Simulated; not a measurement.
Saddle point of C$_{2}$H$_{7}$BO, closed shell (CH₅B ([BH2][CH3]) + CH₂O ([CH2][O]) → C₂H₇BO ([BH2][O][CH2][CH3]); bonds formed: C2–C6; dative contacts that become bonds: B1–O5; bonds broken: B1–C2), PBE0-D4/def2-TZVP structure:

B1  (0.045, -0.760, -0.586)
C2  (0.700, 0.769, -0.344)
H3  (-0.359, -0.757, -1.714)
H4  (0.754, -1.646, -0.199)
O5  (-1.447, -1.003, 0.180)
C6  (-0.922, -0.188, 0.969)
H7  (0.098, 1.586, -0.743)
H8  (1.102, 1.058, 0.629)
H9  (1.566, 0.645, -1.003)
H10  (-1.323, 0.826, 1.076)
H11  (-0.213, -0.530, 1.736)
(Å)

Energies are electronic, without zero-point energy. Barriers and step energies count from the start structure reached by relaxing down the imaginary mode; all methods use the PBE0-D4 structures, on which another method's saddle can fall below an end. Program: an electronic-structure code. Basis: def2-TZVPP, with def2-QZVPP for the basis limit. Cores are frozen in the correlated methods. B3LYP uses VWN-RPA correlation. Extrapolation: Hartree–Fock as exp(−7.88 √X), correlation as X^−2.97.

```tsv
method	barrier (kcal/mol)	step energy (kcal/mol)
SPW92	16.32	-40.20
PBE-D4	18.00	-37.85
BLYP-D4	21.77	-37.70
r2SCAN-D4	18.59	-40.08
B97M-V	21.58	-39.83
PBE0-D4	19.20	-41.43
B3LYP-D4	22.63	-40.76
r2SCAN0-D4	19.58	-42.68
BHLYP-D4	?	-44.10
CAM-B3LYP-D4	23.78	-42.66
wB97X-V	21.81	-42.26
wB97M-V	?	-41.26
B2PLYP	22.99	-41.08
PBE-QIDH	20.64	-42.91
RPA on PBE	21.94	-40.66
HF	?	-45.77
MP2	21.79	-41.34
CCSD	24.73	-41.64
CCSD(T)	23.25	-40.34
```

**Question.** Fill in the withheld barriers. (Judge from chemistry; the value comes from the calculation.)

**Answer.** Computed: HF 29.70; wB97M-V 21.25; BHLYP-D4 24.69 kcal/mol. Each is the energy of the saddle less that of the start structure, by the same method.

For comparison, the barrier by CCSD(T) at an estimated basis limit (MP2 extrapolated from triple and quadruple zeta, plus CCSD(T) − MP2 in triple zeta) is 23.02 kcal/mol.

T1 diagnostic: at most 0.016.

Labels in which every atom is bracketed show which atoms are joined, not bond orders.

For scale, one of the runs: CCSD(T)/def2-TZVPP, 222 basis functions, launched by `dft run in.yaml --threads 4 --pin off --events-out ev --progress --plain --max-ram 9574MiB`. Time: 70 s of wall clock on 4 CPU threads of an Arm Neoverse V1; the host was shared. Peak host memory: 3.7 GiB.
